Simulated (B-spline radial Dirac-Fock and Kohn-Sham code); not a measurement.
Photoemission from Am at 8850 eV, detector at θ = 30°, φ = 0°

System: the free americium atom, [Rn] 5f7 7s2. The computed values come from an atomic code on a B-spline grid: Dirac-Hartree-Slater photoionisation with a Latter tail; cross sections with all multipoles, angular parameters from the dipole term and its interference with E2. Thresholds are tabulated edges, those marked * orbital energies of the model. For linearly polarised light dσ/dΩ = σ/(4π) [1 + β P₂(cos θ) + (δ + γ cos²θ) sin θ cos φ], with θ from the polarisation vector and φ the angle between the beam and the projection of the electron momentum on the plane normal to the polarisation. The dipole factor is 1 + βP₂ and the non-dipole term is the rest of the bracket. Open shells are filled statistically over j.

```
subshell  threshold (eV)  σ (kb)     β      γ       δ  dipole factor  non-dipole term  dσ/dΩ (kb/sr)
      3s          6133.0    6.48  1.75   0.87  -0.005          2.092           +0.323           1.24
   3p1/2          5739.0    9.76  1.51   0.12   0.003          1.941           +0.046           1.54
   3p3/2          4698.0    20.4  1.59  -0.09   0.022          1.994           -0.022           3.21
   3d3/2          4096.0    18.7  1.29   0.46   0.125          1.808           +0.234           3.04
   3d5/2          3890.0    24.0  1.25   0.63   0.119          1.780           +0.295           3.96
      4s          1620.0    2.14  1.79   0.11  -0.008          2.121           +0.036          0.368
   4p1/2          1438.0    2.82  1.68   0.05  -0.012          2.049           +0.012          0.462
   4p3/2          1165.0    5.35  1.75   0.08   0.023          2.092           +0.041          0.908
   4d3/2           880.0    3.94  1.42   0.85   0.103          1.885           +0.369          0.707
   4d5/2           829.0    5.04  1.28   0.94   0.108          1.799           +0.408          0.885
   4f5/2           461.0   0.903  0.90   1.45   0.322          1.563           +0.705          0.163
   4f7/2           446.0    1.08  0.86   1.46   0.332          1.536           +0.714          0.194
      5s           365.0   0.590  1.80   0.01  -0.008          2.125           -0.001         0.0998
   5p1/2           298.0   0.718  1.70   0.09  -0.012          2.062           +0.027          0.119
   5p3/2           219.0    1.31  1.77   0.14   0.023          2.107           +0.064          0.226
   5d3/2           116.0   0.791  1.43   0.92   0.098          1.895           +0.393          0.144
   5d5/2           106.0   0.998  1.28   1.00   0.105          1.797           +0.426          0.177
   5f5/2           7.62*  0.0485  0.89   1.46   0.315          1.558           +0.704        0.00872
   5f7/2           6.29*  0.0563  0.85   1.46   0.327          1.530           +0.712         0.0100
      6s          54.53*   0.121  1.80  -0.01  -0.008          2.126           -0.008         0.0203
   6p1/2          34.60*   0.123  1.70   0.10  -0.012          2.064           +0.031         0.0205
   6p3/2          23.31*   0.198  1.78   0.15   0.023          2.110           +0.068         0.0343
      7s           5.29*  0.0100  1.80  -0.01  -0.008          2.127           -0.009        0.00169
```
